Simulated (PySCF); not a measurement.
Species: C6H8NP.
SMILES with atom numbers: `[CH3:1][c:2]1[cH:3][n:4][p:5][c:6]([CH3:7])[cH:8]1` (hydrogens: H9, H10, H11 on C1; H12 on C3; H13, H14, H15 on C7; H16 on C8)

The same species was optimised twice, with GFN2-xTB and with PBE0-D3(BJ)/def2-SVP (PySCF), and the same property calculations (PySCF, gas phase) were run on both structures.

```json
{"coordinate": "N4–P5 (Å)", "GFN2-xTB": "1.611", "PBE0-D3(BJ)/def2-SVP": "1.650", "change": "+0.039"}
{"coordinate": "C2–C3 (Å)", "GFN2-xTB": "1.390", "PBE0-D3(BJ)/def2-SVP": "1.409", "change": "+0.019"}
{"coordinate": "C6–C8 (Å)", "GFN2-xTB": "1.383", "PBE0-D3(BJ)/def2-SVP": "1.399", "change": "+0.016"}
{"coordinate": "P5–C6 (Å)", "GFN2-xTB": "1.761", "PBE0-D3(BJ)/def2-SVP": "1.746", "change": "-0.015"}
{"coordinate": "C3–N4 (Å)", "GFN2-xTB": "1.313", "PBE0-D3(BJ)/def2-SVP": "1.316", "change": "+0.003"}
{"coordinate": "C6–C7 (Å)", "GFN2-xTB": "1.500", "PBE0-D3(BJ)/def2-SVP": "1.502", "change": "+0.002"}
{"coordinate": "C1–C2 (Å)", "GFN2-xTB": "1.497", "PBE0-D3(BJ)/def2-SVP": "1.500", "change": "+0.003"}
{"coordinate": "C2–C8 (Å)", "GFN2-xTB": "1.394", "PBE0-D3(BJ)/def2-SVP": "1.396", "change": "+0.002"}
{"coordinate": "C3–N4–P5 (°)", "GFN2-xTB": "125.9", "PBE0-D3(BJ)/def2-SVP": "125.1", "change": "-0.8"}
{"coordinate": "C1–C2–C8 (°)", "GFN2-xTB": "120.1", "PBE0-D3(BJ)/def2-SVP": "120.6", "change": "+0.5"}
{"coordinate": "P5–C6–C7 (°)", "GFN2-xTB": "119.7", "PBE0-D3(BJ)/def2-SVP": "119.3", "change": "-0.4"}
{"coordinate": "C2–C8–C6 (°)", "GFN2-xTB": "124.4", "PBE0-D3(BJ)/def2-SVP": "124.7", "change": "+0.3"}
{"coordinate": "C1–C2–C3 (°)", "GFN2-xTB": "120.1", "PBE0-D3(BJ)/def2-SVP": "119.8", "change": "-0.3"}
{"coordinate": "N4–P5–C6 (°)", "GFN2-xTB": "103.5", "PBE0-D3(BJ)/def2-SVP": "103.8", "change": "+0.3"}
{"coordinate": "C7–C6–C8 (°)", "GFN2-xTB": "119.9", "PBE0-D3(BJ)/def2-SVP": "120.1", "change": "+0.2"}
{"coordinate": "P5–C6–C8 (°)", "GFN2-xTB": "120.4", "PBE0-D3(BJ)/def2-SVP": "120.6", "change": "+0.2"}
```

Rotational constants: A = 2784, B = 1587, C = 1024 MHz (GFN2-xTB) against A = 2775, B = 1560, C = 1011 MHz (PBE0-D3(BJ)/def2-SVP).

On the GFN2-xTB structure: HOMO (eV) -6.94 [PBE0/pcSseg-1]; LUMO (eV) -1.60 [PBE0/pcSseg-1]; dipole (D) 3.59 [PBE0/pcSseg-1]; GIAO shielding of C1 (ppm) 163.6 [PBE0/pcSseg-1]; GIAO shielding of C2 (ppm) 53.3 [PBE0/pcSseg-1]; GIAO shielding of C3 (ppm) 27.7 [PBE0/pcSseg-1]; GIAO shielding of N4 (ppm) -145.2 [PBE0/pcSseg-1]; GIAO shielding of P5 (ppm) 41.9 [PBE0/pcSseg-1]; GIAO shielding of C6 (ppm) -0.1 [PBE0/pcSseg-1]; GIAO shielding of C7 (ppm) 164.5 [PBE0/pcSseg-1]; GIAO shielding of C8 (ppm) 40.8 [PBE0/pcSseg-1].

Q: What do these properties become on the PBE0-D3(BJ)/def2-SVP structure?

A: 
```tsv
property	level	on GFN2-xTB	on PBE0-D3(BJ)/def2-SVP	change
HOMO (eV)	PBE0/pcSseg-1	-6.94	-6.99	-0.05
LUMO (eV)	PBE0/pcSseg-1	-1.60	-1.66	-0.06
dipole (D)	PBE0/pcSseg-1	3.59	3.67	+0.08
energy, GFN2-xTB geometry as zero (kcal/mol)	PBE0/pcSseg-1	0.0	-0.9	-0.9
GIAO shielding of C1 (ppm)	PBE0/pcSseg-1	163.6	161.8	-1.8
GIAO shielding of C2 (ppm)	PBE0/pcSseg-1	53.3	50.3	-3.0
GIAO shielding of C3 (ppm)	PBE0/pcSseg-1	27.7	22.8	-4.9
GIAO shielding of N4 (ppm)	PBE0/pcSseg-1	-145.2	-157.9	-12.7
GIAO shielding of P5 (ppm)	PBE0/pcSseg-1	41.9	31.4	-10.5
GIAO shielding of C6 (ppm)	PBE0/pcSseg-1	-0.1	0.5	+0.6
GIAO shielding of C7 (ppm)	PBE0/pcSseg-1	164.5	162.8	-1.7
GIAO shielding of C8 (ppm)	PBE0/pcSseg-1	40.8	39.2	-1.6
```

The heavy atoms differ by 0.016 Å rms after alignment. Among bonds between heavy atoms N4–P5 changes most (+0.039 Å). Changes are differences of the printed values. Neither structure is proved a minimum here.

Wall time of the runs with 16 atoms in the input: PBE0/pcSseg-1 NMR shielding (2 runs), 19 to 29 s each; PBE0-D3(BJ)/def2-SVP geometry optimisation, 81 s. They ran on one thread of Arm Neoverse V2 (where recorded). This isn't a like-for-like benchmark. Some hosts were shared, so the times are rough.
